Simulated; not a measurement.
**Question.** Name a neutral molecule of C, F, N, S, Si and H with zero-point energy (PBE0-D4/def2-TZVP) between 176 and 192 kJ/mol and size of the dipole moment (B3LYP/def2-TZVPP) between 2.60 and 2.90 D (PBE0-D4/def2-TZVP geometry).

**Answer.** `N[SiH2]C(F)S` (190.5 kJ/mol, 2.65 D). Other molecules can fit too; these were computed, each in one conformer that needn't be the lowest.

B3LYP here is the variant with VWN-RPA as its local correlation; programs differ in this.

Wall times of runs on this molecule (11 atoms): PBE0-D4/def2-TZVPP single point, 1.9 s; PBE0-D4/def2-TZVP vibrational analysis, 88 s. They ran on 4 threads of Intel Xeon 6975P-C. The hosts were shared, and the program was a development build.
